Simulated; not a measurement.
Two members of one family (Series SiMe3X), computed with an electronic-structure code in the gas phase. Binding counts from free atoms in the multiplicity of their measured ground term, without zero-point energy. The structures are stationary points that may keep the symmetry of their start.

First: SiMe3(NHMe) (singlet, charge 0, PBE-D4/def2-SVP geometry).

Cartesian coordinates in Å:
```
Si -0.291 0.278 -0.098
C 0.995 1.648 0.105
H 1.013 2.024 1.149
H 0.768 2.502 -0.567
H 2.017 1.296 -0.147
C -0.279 -0.289 -1.910
H -0.493 0.552 -2.602
H -1.041 -1.078 -2.089
H 0.710 -0.708 -2.191
C -2.017 0.896 0.358
H -2.780 0.098 0.237
H -2.317 1.741 -0.296
H -2.052 1.248 1.409
N 0.081 -1.011 1.038
C 1.324 -1.759 1.051
H -0.720 -1.562 1.361
H 1.377 -2.598 0.313
H 2.176 -1.084 0.825
H 1.529 -2.195 2.054
```

| level | HOMO (eV) | LUMO (eV) | gap (eV) | binding per atom (eV) |
| --- | --- | --- | --- | --- |
| PBE-D4/def2-SVP | -4.76 | 0.60 | 5.36 | 3.98 |
| r2SCAN-D4/def2-TZVP | -5.26 | 0.74 | 6.01 | 3.91 |
| PBE0-D4/def2-SVP | -6.19 | 1.43 | 7.62 | 3.94 |
| PBE0-D4/def2-TZVP | -6.36 | 0.82 | 7.18 | 3.92 |
| ωB97M-V/def2-TZVP | -8.72 | 2.17 | 10.89 | 3.92 |

Second: SiEtMe3 (singlet, charge 0, PBE-D4/def2-SVP geometry).

| atom | x (Å) | y (Å) | z (Å) |
| --- | --- | --- | --- |
| Si1 | 0.365 | 0.340 | -0.023 |
| C2 | -0.221 | -1.399 | -0.529 |
| C3 | -1.619 | -1.790 | -0.025 |
| H4 | 0.537 | -2.131 | -0.166 |
| H5 | -0.181 | -1.461 | -1.640 |
| H6 | -1.914 | -2.811 | -0.349 |
| H7 | -1.673 | -1.773 | 1.084 |
| H8 | -2.399 | -1.093 | -0.397 |
| C9 | 0.371 | 0.486 | 1.869 |
| H10 | -0.649 | 0.364 | 2.288 |
| H11 | 0.751 | 1.478 | 2.190 |
| H12 | 1.021 | -0.289 | 2.326 |
| C13 | -0.808 | 1.644 | -0.749 |
| H14 | -0.483 | 2.670 | -0.474 |
| H15 | -1.844 | 1.510 | -0.375 |
| H16 | -0.836 | 1.583 | -1.856 |
| C17 | 2.117 | 0.623 | -0.688 |
| H18 | 2.145 | 0.538 | -1.795 |
| H19 | 2.829 | -0.122 | -0.274 |
| H20 | 2.490 | 1.633 | -0.418 |

Estimate how these quantities change from the first to the second (second minus first).


| level | Δ HOMO (eV) | Δ LUMO (eV) | Δ gap (eV) | Δ binding per atom (eV) |
| --- | --- | --- | --- | --- |
| PBE-D4/def2-SVP | -1.70 | 0.00 | 1.69 | 0.05 |
| r2SCAN-D4/def2-TZVP | -1.51 | 0.03 | 1.54 | 0.06 |
| PBE0-D4/def2-SVP | -1.58 | -0.02 | 1.56 | 0.07 |
| PBE0-D4/def2-TZVP | -1.43 | 0.01 | 1.44 | 0.06 |
| ωB97M-V/def2-TZVP | -1.31 | 0.00 | 1.31 | 0.05 |

Timing: 18 timed runs behind this (inputs of 19 to 20 atoms) took 3.4 to 23 s of wall time each (median 11 s), on 2 to 4 threads of AMD EPYC 7R13 or Intel Xeon at 2.5 GHz, plus one NVIDIA H100 GPU for 9 of the runs. For example: PBE-D4/def2-SVP single point (2 runs), 3.4 to 8 s each on 2 to 4 threads, plus one NVIDIA H100 GPU for one of the runs; wB97M-V/def2-TZVP single point (2 runs), 14 to 21 s each on 2 to 4 threads, plus one NVIDIA H100 GPU for one of the runs. Launch command of the longest: `dft run in.yaml --threads 4 --pin off --events-out ev --progress --plain --max-ram 4787MiB`. Each time covers all that its run computed. The hosts and some GPUs were shared, so the times are rough. The program was a development build.
